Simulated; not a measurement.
Wavefunction ladder for `CC#[N+][AlH3-]`

| atom | x (Å) | y (Å) | z (Å) |
| --- | --- | --- | --- |
| C1 | -1.886 | 0.099 | -1.153 |
| C2 | -0.658 | 0.032 | -0.401 |
| N3 | 0.316 | -0.020 | 0.195 |
| Al4 | 2.042 | -0.107 | 1.248 |
| H5 | -2.590 | 0.762 | -0.648 |
| H6 | -2.323 | -0.898 | -1.231 |
| H7 | -1.683 | 0.483 | -2.154 |
| H8 | 2.214 | -1.695 | 1.330 |
| H9 | 1.572 | 0.655 | 2.574 |
| H10 | 2.997 | 0.688 | 0.240 |

Total charge 0; spin multiplicity 1. Geometry: relaxed with PBE0-D4/def2-TZVP. Frozen core, restricted reference, the Gaussian-basis code of the program. CBS rows extrapolate triple and quadruple zeta; past MP2 they add the triple-zeta difference.

| basis | HF (Eh) | MP2 corr. | CCSD corr. | (T) | CCSD(T) total |
| --- | --- | --- | --- | --- | --- |
| def2-SVP | ? | -0.50370 | -0.54626 | -0.01809 | ? |
| def2-TZVPP | -375.64952 | ? | -0.64929 | ? | ? |
| def2-QZVPP | ? | -0.65243 | – | – | – |
| CBS(def2) | -375.66458 | -0.68207 | -0.71894 | as TZ | -376.41052 |

Question: Fill in the withheld values. (An estimate is asked.)

Answer: the program gave: def2-SVP HF (Eh): -375.41229; def2-SVP CCSD(T) total: -375.97664; def2-TZVPP MP2 corr.: -0.61242; def2-TZVPP (T): -0.02700; def2-TZVPP CCSD(T) total: -376.32581; def2-QZVPP HF (Eh): -375.66276.

Wall times of runs on this molecule (10 atoms): PBE0-D4/def2-SVP single point, 1.3 s on 2 threads; PBE0-D4/def2-QZVPP single point, 2.9 s on one NVIDIA H100 GPU, with 2 threads; MP2/def2-QZVPP single point, 13 s on 2 threads; PBE0-D4/def2-TZVP vibrational analysis, 1.7 min on 2 threads. The processor was AMD EPYC 7R13 (where recorded). Some hosts and some GPUs were shared, and the program was a development build.
